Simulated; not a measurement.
The gradient vanishes at this geometry of Si2Br2.

```xyz
4

Si    -1.0887     0.0000    -1.2938
Si    -1.0887     0.0000     1.2938
Br     1.0887     0.0000    -1.7972
Br     1.0887     0.0000     1.7972
```
Charge 0, spin multiplicity 1.

Task: A frequency calculation with PBE0-D3(BJ)/def2-TZVP, restricted as run follows. What does it show?

Result: First-order saddle, 66i cm⁻¹. Harmonic wavenumbers (cm⁻¹): 66i, 78, 166, 296, 424, 431. The lowest imaginary mode moves mainly Si1, Si2. Stepping along it and relaxing lowers the energy by 28.1 kcal/mol: the atoms rearrange to a network that is three-dimensional, 5 bonds (2 Br with 2 neighbours, 2 Si with 3 neighbours), and the point group is then C2v (minimum). The finite-difference Hessian keeps the D3 coordination weights fixed. At the first point: The multiplicity was held at 1; other spin states were not compared, and one may lie lower.
